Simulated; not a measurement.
C2H9GaO2 (SMILES O.[CH3][Ga]([CH3])[OH]), singlet, geometry from GFN2-xTB (such geometries of metal compounds can be far from the true shape), with bond 3-2 at 2.4 times its length; SC-NEVPT2/STO-3G, CASSCF(2,4).

Input for the program:
Input:
```yaml
crystal:
  periodic: [false, false, false]
  atoms:
    - {symbol: Ga, position_ang: [0.17931683, -0.07912062, -0.16885532]}
    - {symbol: C, position_ang: [1.13479705, 1.68663979, -0.55013402]}
    - {symbol: H, position_ang: [2.99368959, 1.40484881, -2.37198038]}
    - {symbol: H, position_ang: [1.61847400, 2.07274424, 0.34758218]}
    - {symbol: H, position_ang: [0.43060813, 2.43894469, -0.91274723]}
    - {symbol: C, position_ang: [0.92071214, -1.76430297, 0.69910094]}
    - {symbol: H, position_ang: [1.54124583, -1.52208349, 1.56074970]}
    - {symbol: H, position_ang: [1.53027257, -2.34767514, 0.00693452]}
    - {symbol: H, position_ang: [0.10005615, -2.40047618, 1.03641890]}
    - {symbol: O, position_ang: [-1.34928785, -0.32149193, -1.07764298]}
    - {symbol: H, position_ang: [-1.48210853, -0.60410141, -1.97592271]}
    - {symbol: O, position_ang: [-1.17707633, 0.59180637, 1.47097021]}
    - {symbol: H, position_ang: [-1.88192955, 0.04196772, 1.10218326]}
    - {symbol: H, position_ang: [-1.44691785, 1.50765568, 1.33813365]}
basis:
  gaussian:
    orbitals: STO-3G
magnetization: {spin_polarized: false}
correlation: {method: sc_nevpt2, electrons: all, active_space: {window: {electrons: 2, orbitals: 4}}}
```

What the program printed (banner, timings and long lists left out):

```
Functional definition: HF
589 factors; integrals over basis functions are off by at most 7.1e-5 eV
mean field evaluation 1: about -57907.3648 eV, gradient 2.9e1 eV
mean field evaluation 2: about -57907.4902 eV, gradient 2.9e1 eV
mean field evaluation 4: about -57912.5473 eV, gradient 7.8e0 eV
mean field evaluation 8: about -57912.9683 eV, gradient 2.2e-1 eV
mean field -57912.96603565 eV, -2128.2622469918 hartree, gradient 2.2e-6 eV, S^2 0.000000; 0 other end points of the search recorded, 0 dependent functions left out; unrestricted orbitals would lower it
reference -57912.96603565 eV, -2128.2622469918 hartree; 34, 34 occupied and 13, 13 virtual orbitals, 589 factors
state -57917.78287403 eV, -2128.4392625372 hartree
state -57917.78287403 eV, -2128.4392625372 hartree; corrected -57923.60774567 eV, -2128.6533226218 hartree
WARN: 2 active orbitals are nearly empty or full. The corrections depend on them more than the energy does, and are more stable in an active space without them
Total energy: -57923.60774567 eV, -2128.6533226218 hartree
```
